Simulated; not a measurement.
**Molecular dynamics of CH₄MgOS**

Input:

```yaml
crystal:
  periodic: [false, false, false]
  atoms:
    - { symbol: C, position_ang: [0.163679, 1.513861, -0.364066] }
    - { symbol: S, position_ang: [1.375124, 0.514249, 0.575175] }
    - { symbol: Mg, position_ang: [0.338625, -1.383663, 0.388741] }
    - { symbol: O, position_ang: [-0.404722, -2.988051, 0.139919] }
    - { symbol: H, position_ang: [0.514502, 2.563734, -0.409387] }
    - { symbol: H, position_ang: [0.028033, 1.188573, -1.418071] }
    - { symbol: H, position_ang: [-0.848127, 1.547087, 0.094822] }
    - { symbol: H, position_ang: [-1.074914, -3.012889, 0.937067] }
basis:
  gaussian: { orbitals: STO-3G }
hamiltonian:
  xc: pbe
md:
  timestep: 0.5
  n_steps: 600
  ensemble: nvt_langevin
  temperature: 400.0
  initial_velocities: maxwell_boltzmann
  seed: 285334
  friction: 0.05
  temperature_schedule:
    - { n_steps: 150, end_temperature: 400.0 }
    - { n_steps: 450, end_temperature: 800.0 }
scf:
  lower_state_search: "off"
```

Command:

```bash
$ dft run input.yaml --threads 1 --pin off --max-ram 2048MiB --backend cpu --events-out ev --progress --plain --runs-dir out
```

It starts from a relaxed structure.

Output, in part (step lines, the closing report, with atoms numbered from 0):

```
md step     0: t =     0.00 fs  T =   350.0 K (target 400.0 K)  F+E_penalty+E_count = -19188.12174238 eV  E_kin = 0.361928 eV  (13 SCF iters)
md step     1: t =     0.50 fs  T =   320.0 K (target 400.0 K)  F+E_penalty+E_count = -19188.10968943 eV  E_kin = 0.330878 eV  (13 SCF iters)
md step     2: t =     1.00 fs  T =   281.5 K (target 400.0 K)  F+E_penalty+E_count = -19188.07823274 eV  E_kin = 0.291119 eV  (13 SCF iters)
md step     3: t =     1.50 fs  T =   180.3 K (target 400.0 K)  F+E_penalty+E_count = -19188.04105237 eV  E_kin = 0.186486 eV  (13 SCF iters)
md step     4: t =     2.00 fs  T =   135.2 K (target 400.0 K)  F+E_penalty+E_count = -19188.01051613 eV  E_kin = 0.139803 eV  (13 SCF iters)
md step     5: t =     2.50 fs  T =   125.8 K (target 400.0 K)  F+E_penalty+E_count = -19187.99138514 eV  E_kin = 0.130040 eV  (13 SCF iters)
md step     6: t =     3.00 fs  T =   131.3 K (target 400.0 K)  F+E_penalty+E_count = -19187.99359713 eV  E_kin = 0.135797 eV  (13 SCF iters)
md step     7: t =     3.50 fs  T =   152.3 K (target 400.0 K)  F+E_penalty+E_count = -19188.01335588 eV  E_kin = 0.157534 eV  (13 SCF iters)
[... lines left out ...]
md step   597: t =   298.50 fs  T =   591.8 K (target 796.9 K)  F+E_penalty+E_count = -19187.62901381 eV  E_kin = 0.611931 eV  (21 SCF iters)
md step   598: t =   299.00 fs  T =   727.4 K (target 797.8 K)  F+E_penalty+E_count = -19187.68491730 eV  E_kin = 0.752146 eV  (21 SCF iters)
md step   599: t =   299.50 fs  T =   798.6 K (target 798.7 K)  F+E_penalty+E_count = -19187.74697498 eV  E_kin = 0.825817 eV  (21 SCF iters)
md step   600: t =   300.00 fs  T =   833.6 K (target 799.6 K)  F+E_penalty+E_count = -19187.80105658 eV  E_kin = 0.861993 eV  (21 SCF iters)
Total energy: -19187.80107854 eV, -705.1386836778 hartree
Atom 0 at     1.178445     1.129716    -1.021217 Å, force    -0.068024    -2.716708     0.848070 eV/Å
Atom 1 at     1.227600     0.529979     0.770218 Å, force    -0.056417     0.318556    -0.865273 eV/Å
Atom 2 at     0.454899    -1.421253     0.233516 Å, force    -0.313166    -1.497287    -0.499282 eV/Å
Atom 3 at    -0.468812    -2.898797    -0.328143 Å, force     0.590626    -0.227254    -0.033586 eV/Å
Atom 4 at     1.027163     2.197176    -1.018533 Å, force     0.109022     1.123341    -0.353887 eV/Å
Atom 5 at     2.113158     0.810960    -1.560225 Å, force    -0.392732     0.705047     0.161059 eV/Å
Atom 6 at     0.330002     0.637592    -1.576360 Å, force     0.367469     0.611617     0.146480 eV/Å
Atom 7 at     0.124383    -3.751551    -0.606702 Å, force    -0.236777     1.682688     0.596420 eV/Å
Dipole moment:     0.139020    -0.299958    -0.059487 e Å
```

The steps, from the saved trajectory:

| time (fs) | T (K) | potential energy less start (eV) |
| --- | --- | --- |
| 0.0 | 350 | 0.000 |
| 10.0 | 368 | 0.059 |
| 20.0 | 424 | 0.136 |
| 30.0 | 308 | 0.163 |
| 40.0 | 252 | 0.136 |
| 50.0 | 319 | 0.133 |
| 60.0 | 283 | 0.290 |
| 70.0 | 394 | 0.249 |
| 80.0 | 381 | 0.252 |
| 90.0 | 252 | 0.272 |
| 100.0 | 249 | 0.274 |
| 110.0 | 422 | 0.165 |
| 120.0 | 429 | 0.199 |
| 130.0 | 566 | 0.238 |
| 140.0 | 482 | 0.439 |
| 150.0 | 749 | 0.301 |
| 160.0 | 809 | 0.454 |
| 170.0 | 806 | 0.191 |
| 180.0 | 1173 | 0.347 |
| 190.0 | 876 | 0.328 |
| 200.0 | 731 | 0.362 |
| 210.0 | 672 | 0.434 |
| 220.0 | 524 | 0.426 |
| 230.0 | 672 | 0.517 |
| 240.0 | 697 | 0.407 |
| 250.0 | 549 | 0.578 |
| 260.0 | 788 | 0.441 |
| 270.0 | 737 | 0.300 |
| 280.0 | 769 | 0.511 |
| 290.0 | 959 | 0.600 |
| 300.0 | 834 | 0.321 |

The run went to its last step. The schedule's set-point averaged 667 K over the second half and the system 728 K. A run of 0.3 ps of so small a system gives no equilibrium averages. Limits of this set-up: minimal basis.

The same pairs are bonded in the first frame and the last. Pairs count as bonded within 1.25 times the sum of covalent radii (0.12 Å more for H–H).

Last frame:

```xyz
8
Properties=species:S:1:pos:R:3
C 1.178 1.130 -1.021
S 1.228 0.530 0.770
Mg 0.455 -1.421 0.234
O -0.469 -2.899 -0.328
H 1.027 2.197 -1.018
H 2.113 0.811 -1.560
H 0.330 0.638 -1.576
H 0.124 -3.752 -0.607
```

The run took 17 min on 1 thread of Arm Neoverse N1, on a shared host, peak memory 0.09 GiB.
